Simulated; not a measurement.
Total energies of Ta(NSiMe3)(OH)3 (C3H12NO3SiTa) from the program at PBE0-D4/def2-TZVP, gas phase (1 Eh = 27.2114 eV = 2625.5 kJ/mol). The reference geometry is relaxed at PBE0-D4/def2-SVP.

```json
{"state": "charge 0 singlet", "geometry": "reference", "energy (Eh)": "-748.38166"}
{"state": "charge 1 doublet", "geometry": "reference", "energy (Eh)": "-748.05272"}
{"state": "charge -1 doublet", "geometry": "reference", "energy (Eh)": "-748.34407"}
{"state": "charge 0 triplet", "geometry": "relaxed at PBE0-D4/def2-SVP", "energy (Eh)": "-748.25925"}
```

In the def2 sets Ta takes a core potential; there is no spin–orbit coupling.

Task: Work out the vertical ionisation energy to the doublet.

Result: E(charge 1 doublet) − E(charge 0 singlet) = -748.05272 − (-748.38166) = 0.32894 Eh = 8.95 eV. For comparison, −ε of the highest occupied level is 7.35 eV at this level, 1.60 eV less.

Task: Work out the vertical electron affinity, to the doublet.

Result: E(charge 0 singlet) − E(charge -1 doublet) = -748.38166 − (-748.34407) = -0.03759 Eh = -1.02 eV; negative, so the extra electron isn't bound. The basis lacks diffuse functions, which makes affinities too small.

Task: Give the fundamental gap IE − EA, the Mulliken electronegativity (IE + EA)/2 and the hardness (IE − EA)/2.

Result: From the values in Eh: IE − EA = 0.32894 − (-0.03759) = 0.36653 Eh = 9.97 eV; (IE + EA)/2 = 3.96 eV; (IE − EA)/2 = 4.99 eV. The HOMO–LUMO gap of the same run is 7.24 eV, 2.73 eV smaller than the fundamental gap.

Task: Which of the charge 0 states is lowest, and how far above it are the others?

Result: The singlet. triplet: -748.25925 − (-748.38166) = 0.12241 Eh = 321.4 kJ/mol.

At PBE0-D4/def2-TZVP the highest occupied level of the charge -1 doublet lies above zero (up to 2.23 eV). By energy differences it is unbound by 1.02 eV (vertical, to the charge 0 singlet, at PBE0-D4/def2-TZVP) and held by the finite basis.

Timing: 4 timed runs behind this (PBE0-D4/def2-TZVP single point; inputs of 21 atoms) took 15 s to 3.8 min of wall time each, on 4 threads of Arm Neoverse V1. Launch command: `dft run in.yaml --threads 4 --pin off --events-out ev --progress --plain --max-ram 6963MiB`. The hosts were shared with other jobs. The program was a development build.
